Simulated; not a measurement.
Results of a calculation; reference values are marked as such.
Correlation energies from several functionals, in hartree. Species: Sn3+ [Kr] 4d10 5s1; Cm3+ [Rn] 5f7; Ne [Ne]; Cd [Kr] 4d10 5s2; Hg [Hg]. Code: a radial shooting solver on a logarithmic mesh with Libxc functionals. Model: non-relativistic Kohn-Sham, r2SCAN, spin-polarised, spherical densities, point nucleus; meta-GGA in the generalised Kohn-Sham scheme. Every spin shell is full or empty, so the densities are truly spherical. Functionals are evaluated on that one density, not self-consistently.

| functional | Sn3+ | Cm3+ | Ne | Cd | Hg |
|---|---|---|---|---|---|
| PW92 | -4.6210 | -10.022 | -0.74144 | -4.5516 | -8.3229 |
| Wigner | -2.5169 | -4.9807 | -0.51522 | -2.5602 | -4.3263 |
| Chachiyo | -4.5615 | -9.9123 | -0.72588 | -4.4904 | -8.2312 |
| PBE | -2.5695 | -5.9773 | -0.34863 | -2.5361 | -4.9051 |
| P86 | -2.9060 | -6.6972 | -0.38671 | -2.8766 | -5.5126 |
| PW91 | -2.7790 | -6.4039 | -0.37996 | -2.7390 | -5.2599 |
| OP (B88) | -2.3729 | -5.0627 | -0.37835 | -2.3504 | -4.2559 |
| revTPSS | -2.5976 | -6.0172 | -0.36276 | -2.5715 | -4.9465 |
| B95 | -3.1448 | -7.4820 | -0.38887 | -3.0781 | -6.0738 |
| Tao-Mo | -2.4835 | -5.8630 | -0.31276 | -2.4489 | -4.7954 |

Cost: 5 timed runs behind this took 0.07 to 0.2 s of wall time each (median 0.16 s), on one thread (processor not recorded).
